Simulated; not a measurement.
# Relative stability

Two relaxed structures of C$_{2}$H$_{3}$BO, singlet (PBE0-D4/def2-TZVP; forces vanish, vibrations not checked).

A:

B1  (-0.622, 0.287, -0.480)
C2  (0.480, 0.177, 0.577)
C3  (0.479, -1.034, -0.011)
O4  (-0.754, -1.128, -0.657)
H5  (-1.053, 1.100, -1.234)
H6  (1.285, 0.712, 1.051)
H7  (1.216, -1.809, -0.211)
(Å)

B:

B1  (0.396, 0.704, 0.643)
C2  (-0.539, 0.406, -0.479)
C3  (0.635, -0.583, -0.069)
O4  (0.253, -0.312, -1.401)
H5  (-1.607, 0.221, -0.538)
H6  (0.397, 1.157, 1.733)
H7  (0.585, -1.626, 0.228)
(Å)

Program: an electronic-structure code. Basis: def2-TZVPP. Cores are frozen in the correlated methods. B3LYP uses VWN-RPA correlation.

Question: Which structure is lower at CCSD(T), and by how much? (To be estimated.)

Answer: The calculation gives: A, by 201.3 kJ/mol (electronic energy, against the other). By their contacts, A is C₂H₃BO ([CH]1[BH]2[O][CH]12) and B is C₂H₃BO ([BH]1[CH]2[O][CH]12).

All methods give the same order:

```csv
method,E(B) − E(A) (kJ/mol)
PBE-D4,183.7
r2SCAN-D4,194.4
PBE0-D4,192.6
B3LYP-D4,201.7
wB97M-V,199.8
HF,231.2
MP2,200.3
CCSD,206.0
CCSD(T),201.3
```

No T1 diagnostic of these runs exceeds 0.015.

Labels in which every atom is bracketed show which atoms are joined, not bond orders.

For scale, one of the runs: CCSD(T)/def2-TZVPP, 166 basis functions, launched by `dft run in.yaml --threads 2 --pin off --events-out ev --progress --plain --max-ram 4352MiB`. Time: 46 s of wall clock on 2 CPU threads of an Arm Neoverse N1; the host was shared. Peak host memory: 1.4 GiB.
